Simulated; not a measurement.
All-electron atom: Er2+ in [Xe] 4f12. Method: scalar-relativistic Kohn-Sham, exchange-only r2SCAN, spin-polarised, spherical densities, finite nucleus; open shells are filled with parallel spins first (spin-orbit coupling, left out, can overturn this in heavy ions); meta-GGA in the generalised Kohn-Sham scheme; Fermi nuclear charge, rms radius 5.2516 fm; computed with a radial shooting solver on a logarithmic mesh with Libxc functionals.

Radial electron density D(r) = 4 pi r^2 rho(r):

| r (bohr) | D(r) (e/bohr) | spin D(r) |
|---|---|---|
| 0.001952 | 14.93 | 0.0000586 |
| 0.002255 | 18.39 | 0.0000719 |
| 0.002583 | 22.27 | 0.0000865 |
| 0.00296 | 26.78 | 0.000103 |
| 0.003418 | 32.30 | 0.000124 |
| 0.003916 | 38.21 | 0.000145 |
| 0.004522 | 45.15 | 0.000169 |
| 0.005181 | 52.26 | 0.000193 |
| 0.005984 | 60.16 | 0.000219 |
| 0.006855 | 67.68 | 0.000241 |
| 0.007917 | 75.30 | 0.000262 |
| 0.009071 | 81.70 | 0.000278 |
| 0.01039 | 86.84 | 0.000288 |
| 0.012 | 90.40 | 0.000293 |
| 0.01375 | 91.69 | 0.000294 |
| 0.01588 | 90.82 | 0.000298 |
| 0.01819 | 88.28 | 0.000312 |
| 0.02101 | 84.73 | 0.000348 |
| 0.02407 | 81.92 | 0.000411 |
| 0.0278 | 81.18 | 0.000510 |
| 0.03185 | 83.91 | 0.000613 |
| 0.03649 | 90.49 | 0.000679 |
| 0.04214 | 100.8 | 0.000618 |
| 0.04828 | 111.4 | 0.000339 |
| 0.05576 | 120.0 | -0.000236 |
| 0.06388 | 122.5 | -0.000864 |
| 0.07378 | 117.8 | -0.000882 |
| 0.08452 | 108.2 | 0.00135 |
| 0.09761 | 97.61 | 0.00958 |
| 0.1118 | 92.60 | 0.0285 |
| 0.1281 | 95.18 | 0.0672 |
| 0.148 | 103.5 | 0.143 |
| 0.1695 | 109.5 | 0.263 |
| 0.1958 | 105.9 | 0.460 |
| 0.2243 | 91.18 | 0.727 |
| 0.2591 | 70.07 | 1.10 |
| 0.2968 | 54.62 | 1.52 |
| 0.3428 | 49.78 | 2.00 |
| 0.3927 | 54.24 | 2.41 |
| 0.4499 | 59.60 | 2.67 |
| 0.5196 | 58.69 | 2.73 |
| 0.5953 | 50.34 | 2.59 |
| 0.6875 | 37.80 | 2.27 |
| 0.7876 | 27.18 | 1.89 |
| 0.9096 | 19.66 | 1.47 |
| 1.042 | 15.57 | 1.08 |
| 1.204 | 12.68 | 0.714 |
| 1.379 | 10.11 | 0.432 |
| 1.58 | 7.399 | 0.226 |
| 1.824 | 4.705 | 0.0898 |
| 2.09 | 2.695 | 0.0249 |
| 2.414 | 1.291 | -0.00120 |
| 2.766 | 0.5600 | -0.00654 |
| 3.194 | 0.1999 | -0.00537 |
| 3.659 | 0.06658 | -0.00327 |
| 4.226 | 0.01861 | -0.00162 |
| 4.842 | 0.005133 | -0.000720 |

D(r) has 4 maxima, at r = 0.0140, 0.0629, 0.175, 0.476 bohr, and minima at 0.0267, 0.115, 0.337 bohr, inside which lie 1.92, 11.14, 29.56 electrons.

The run behind this took 0.33 s on one thread of Arm Neoverse N1. The host was shared with other jobs.
